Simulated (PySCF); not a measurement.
A side-by-side comparison of computed properties.

First species: [Cu(CO)2]+, C2CuO2 (charge +1 and singlet state).
Bonds: Cu1–C2, Cu1–C4, C2–O3, C4–O5.

Second species: Sn(PMe2)H3, C2H9PSn.
SMILES: `[H][Sn]([H])([H])[P](C)C`

Levels: wB97X-D/def2-SVPD for HOMO energy, LUMO energy, HOMO–LUMO gap and static isotropic polarisability; TDDFT wB97X-D/def2-SVPD for lowest singlet excitation; TDA wB97X-D/def2-SVPD for lowest triplet excitation (Tamm–Dancoff); ΔSCF wB97X-D/def2-SVPD for vertical ionisation energy; PBE0-D3(BJ)/def2-SVP for smallest rotational constant. Geometries: PBE0-D3(BJ)/def2-SVP. Each species is one conformer at its optimised geometry, gas phase (atoms past krypton carry core potentials, spin–orbit coupling is left out). Electronic properties by PySCF.

Values for the first species:

```
HOMO energy                              : -16.59 eV
LUMO energy                              : -6.03 eV
HOMO–LUMO gap                            : 10.56 eV
Lowest singlet excitation                : 5.33 eV
Lowest triplet excitation (Tamm–Dancoff) : 5.02 eV
Static isotropic polarisability          : 36.8 au
Vertical ionisation energy               : 17.20 eV
Smallest rotational constant             : 1.312 GHz
```

(1) Estimate the same properties for the second species, and the change in each.

## Answers

(1) 
```csv
property,first,second,second less first
HOMO energy,-16.59 eV,-8.21 eV,+8.38 eV
LUMO energy,-6.03 eV,1.31 eV,+7.34 eV
HOMO–LUMO gap,10.56 eV,9.52 eV,-1.04 eV
lowest singlet excitation,5.33 eV,5.59 eV,+0.26 eV
lowest triplet excitation (Tamm–Dancoff),5.02 eV,4.54 eV,-0.48 eV
static isotropic polarisability,36.8 au,98.4 au,+61.6 au
vertical ionisation energy,17.20 eV,8.33 eV,-8.87 eV
smallest rotational constant,1.312 GHz,1.302 GHz,-0.010 GHz
```

On the first: The polarisability is 5.45 Å³ as a volume (1 au = 0.148185 Å³), or 0.66 au for each of the 56 electrons. S1 lies 5.23 eV below the HOMO–LUMO gap.

On the second: No computed singlet falls in the visible range (750 to 380 nm, 1.65 to 3.26 eV); S1 lies 2.33 eV above its blue end. The vertical singlet–triplet gap S1 − T1 is 1.05 eV (TDDFT singlet less Tamm–Dancoff triplet; S1: HOMO→LUMO, weight 0.68; T1: HOMO→LUMO, weight 0.80). Atoms past krypton carry effective core potentials; spin–orbit coupling is left out.

Wall time of the runs with 5 to 13 atoms in the input: PBE0-D3(BJ)/def2-SVP geometry optimisation (2 runs), 8.9 to 52 s each; TDDFT wB97X-D/def2-SVPD (2 runs), 41 to 56 s each. They ran on one thread (processor not recorded). The times give a sense of scale, and aren't a controlled comparison.
